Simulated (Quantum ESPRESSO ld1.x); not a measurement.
Task: The mean radii <r> (bohr) of the occupied orbitals of an atom or ion are listed with their occupations. All-electron calculation, Dirac Kohn-Sham, PBE, spin-unpolarised, spherical densities, point nucleus. Program: ld1.x of Quantum ESPRESSO 7.5.

| orbital | occ. | <r> |
|---|---|---|
| 1s1/2 | 2 | 0.01157 |
| 2s1/2 | 2 | 0.04770 |
| 2p1/2 | 2 | 0.03802 |
| 2p3/2 | 4 | 0.04974 |
| 3s1/2 | 2 | 0.1251 |
| 3p1/2 | 2 | 0.1168 |
| 3p3/2 | 4 | 0.1377 |
| 3d3/2 | 4 | 0.1180 |
| 3d5/2 | 6 | 0.1240 |
| 4s1/2 | 2 | 0.2695 |
| 4p1/2 | 2 | 0.2665 |
| 4p3/2 | 4 | 0.3060 |
| 4d3/2 | 4 | 0.2991 |
| 4d5/2 | 6 | 0.3103 |
| 4f5/2 | 6 | 0.2921 |
| 4f7/2 | 8 | 0.2974 |
| 5s1/2 | 2 | 0.5454 |
| 5p1/2 | 2 | 0.5611 |
| 5p3/2 | 4 | 0.6439 |
| 5d3/2 | 4 | 0.7007 |
| 5d5/2 | 6 | 0.7288 |
| 6s1/2 | 2 | 1.208 |
| 6p1/2 | 2 | 1.350 |
| 6p3/2 | 4 | 1.654 |
| 5f5/2 | 6 | 1.038 |
| 5f7/2 | 8 | 1.085 |
| 6d3/2 | 1 | 3.047 |

Name the element and its charge. Open shells, if any, fill j = l - 1/2 first.

Result: Z = 102, nobelium, charge +1: No+ in [Rn] 5f14 6d1. The 1s radius gives Z: for a bare nucleus <r> = (2 gamma + 1)/(2Z) with gamma = sqrt(1 - (Z/c)^2), 0.01145 bohr for Z = 102, and screening makes it slightly larger (0.01157 here). The occupations add up to 101, and the charge is Z minus that.

The run behind this needed 1.6 s (wall time) on one thread (processor not recorded).
